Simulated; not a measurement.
Reactions of CH₆BBrGe, SMILES `B[CH]([GeH3])Br`.

Isolated molecules relaxed with PBE0-D4/def2-TZVP; ΔE leaves out vibrations. CBS: MP2 limit from def2 TZ/QZ plus the TZ coupled-cluster correction, frozen cores. This one scheme is used for every species. Functionals use def2-TZVPP. For Br, Ge, Se outer-core shells are correlated without core-valence functions, which leaves a few kJ/mol of doubt a bond. Scalar relativity is left out up to krypton. One conformer a species, not always the lowest. Close contacts that the SMILES don't draw, and that count in the energies: Br···B 2.32 Å in `BCBr`.

| reaction | CCSD(T)/CBS(def2) (kJ/mol) |
| --- | --- |
| `B[CH]([GeH3])Br` + `N[SiH2][SiH3]` → `[SiH3][SiH2][NH][GeH3]` + `BCBr` | ? |
| `B[CH]([GeH3])Br` + `[GeH3][SeH]` → `[GeH3][Se][GeH3]` + `BCBr` | -77 |
| `B[CH]([GeH3])Br` + `[AlH2][Cl]` → `[Cl][AlH][GeH3]` + `BCBr` | -44 |
| `B[CH]([GeH3])Br` + `F[SiH]1CS1` → `F[Si@H]1S[C@@H]1[GeH3]` + `BCBr` | -12 |
| `B[CH]([GeH3])Br` + HBr → `[GeH3][Br]` + `BCBr` | ? |
| `B[CH]([GeH3])Br` + `C[SiH2]C` → `C[SiH2][CH2][GeH3]` + `BCBr` | -7 |

Task: Fill in the missing values. (An estimate is asked.)

Result: The calculation gave: `B[CH]([GeH3])Br` + `N[SiH2][SiH3]` → `[SiH3][SiH2][NH][GeH3]` + `BCBr`: -23.6 kJ/mol; `B[CH]([GeH3])Br` + HBr → `[GeH3][Br]` + `BCBr`: -90.8 kJ/mol.

Largest T1 diagnostic: 0.012, for `F[Si@H]1S[C@@H]1[GeH3]`.

Wall times of runs on species here (2 to 14 atoms): PBE0-D4/def2-TZVPP single point (14 runs), 0.5 to 7.5 s each on 2 to 4 threads, plus one NVIDIA H100 GPU for one of the runs; PBE0-D4/def2-TZVP vibrational analysis (11 runs), 2.9 s to 3.2 min each on 2 to 4 threads. They ran on various AMD EPYC, Arm Neoverse and Intel Xeon processors (where recorded). Some hosts and some GPUs were shared with other jobs. The program was a development build.
